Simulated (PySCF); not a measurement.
2,3,3,3-tetrafluoropropene (C3H2F4), SMILES FC(F)(F)C(F)=C.

Geometry optimised at B3LYP-D3(BJ)/def2-SVP.

Two levels are set side by side: PBE/def2-TZVP (PySCF) and B3LYP/def2-TZVP (PySCF). Same geometry, gas phase. Differences are taken from unrounded values.

```csv
quantity,PBE
orbital gap (eV),5.40
highest occupied level (eV),-7.19
lowest empty level (eV),-1.79
dipole moment (D),1.90
mean polarisability (bohr³),39.6
```

These are the PBE values. What does B3LYP give? (An estimate is asked for; the answer gives what the named calculation found.)


```
quantity                     B3LYP  PBE minus B3LYP
---------------------------  -----  ---------------
orbital gap (eV)              7.23            -1.83
highest occupied level (eV)  -8.30             1.11
lowest empty level (eV)      -1.07            -0.72
dipole moment (D)             2.13            -0.22
mean polarisability (bohr³)   38.5              1.2
```

PBE's occupied levels lie high since its potential decays too fast outside the molecule; exact exchange lowers them and widens the gap. Loosely held outer electrons make PBE densities more polarisable. Differences between two approximate levels are no errors against the true value.

Rough cost on one machine, each run with all the roots and properties that it gave: B3LYP against PBE within a factor of 2.
